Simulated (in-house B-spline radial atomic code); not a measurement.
Successive ionisation energies of seaborgium; each step leads to the configuration of the next row (after the last: [Ne] 3s2 3p3). Dirac energy differences include first-order Breit, QED and recoil terms. NIST's values go from ground level to ground level; the uncertainty of those that are theory runs from under 0.1 % in few-electron ions to several per cent in heavy many-electron ones. Computed with a radial B-spline atomic code at the basis-set limit: Dirac-Hartree-Fock, average of the configuration, finite nuclei.

| ion | configuration | ionisation energy (eV) | tabulated value (eV) | tabulated kind | computed minus tabulated (eV) | highest orbital | largest mean radius (bohr) |
| --- | --- | --- | --- | --- | --- | --- | --- |
| Sg86+ | [Ar] 3d2 | 12528.7 | 12780 | tabulated theory | -251 | 3d5/2 | 0.12307 |
| Sg87+ | [Ar] 3d1 | ? | ? | tabulated theory | ? | ? | ? |
| Sg88+ | [Ne] 3s2 3p6 | 14325.0 | 13600 | tabulated theory | 725 | 3p3/2 | 0.1221 |
| Sg89+ | [Ne] 3s2 3p5 | ? | ? | tabulated theory | ? | ? | ? |
| Sg90+ | [Ne] 3s2 3p4 | 14729.8 | 14000 | tabulated theory | 730 | 3p3/2 | 0.12116 |

Question: Fill in the row of Sg87+.

Answer: ionisation energy (eV): 12749.3; tabulated value (eV): 12990; computed minus tabulated (eV): -241; highest orbital: 3d5/2; largest mean radius (bohr): 0.12258.

Question: Fill in the row of Sg89+.

Answer: ionisation energy (eV): 14526.8; tabulated value (eV): 13800; computed minus tabulated (eV): 727; highest orbital: 3p3/2; largest mean radius (bohr): 0.12161.

Where a p, d or f electron is removed, the computed value is a mean over both j, so it misses the tabulated one by a part of the spin-orbit splitting; averaging over terms and missing correlation add to the gap, relatively most at low charge.

Time and hardware: 6 timed runs behind this took 0.29 to 0.74 s of wall time each (median 0.41 s), on one thread (processor not recorded).
